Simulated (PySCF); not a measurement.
C$_{2}$H$_{6}$Si (SMILES C=C[SiH3]), singlet, geometry from GFN2-xTB; PBE/6-31G*, TDA in PySCF.

Starting point, a job that works:

Input for PySCF:
```python
from pyscf import gto, scf, dft, tdscf

mol = gto.Mole()
mol.atom = '''
    Si    1.011826   -0.375663   -0.193238
    C    -0.610467    0.576653   -0.190940
    C    -1.650733    0.308695    0.582267
    H     1.250669   -0.902930   -1.540158
    H     0.941651   -1.474650    0.770086
    H     2.099995    0.538496    0.166794
    H    -0.689713    1.410009   -0.880671
    H    -2.565708    0.882276    0.552462
    H    -1.635261   -0.506011    1.288860
'''
mol.basis = '6-31g*'
mol.charge = 0
mol.spin = 0
mol.verbose = 3
mol.build()

mf = dft.RKS(mol)
mf.xc = 'pbe'
mf.kernel()
td = mf.TDA()
td.nstates = 5
td.kernel()
td.analyze()
```

It converges to -368.97931 Eh.

Edit:
```diff
 td.nstates = 5
+td.analyze()
 td.kernel()
-td.analyze()
```

**Question.** Predict the outcome of the edited job.

**Answer.** td.analyze() was called ahead of td.kernel(). The run stops with an error: `TypeError: unsupported operand type(s) for *: 'NoneType' and 'float'`.

Edit:
```diff
 td.nstates = 5
+td.max_cycle = 1
 td.kernel()
```

**Question.** What does the program do after this edit?

**Answer.** td.max_cycle is too small. The run doesn't converge: `TD-SCF states [0, 1, 2, 3, 4] not converged.`.

Edit:
```diff
 mf.xc = 'pbe'
+mf.max_cycle = 2
 mf.kernel()
```

**Question.** Predict the outcome of the edited job.

**Answer.** The response ran on an unconverged SCF. The run doesn't converge: `WARN: Ground state SCF is not converged`.
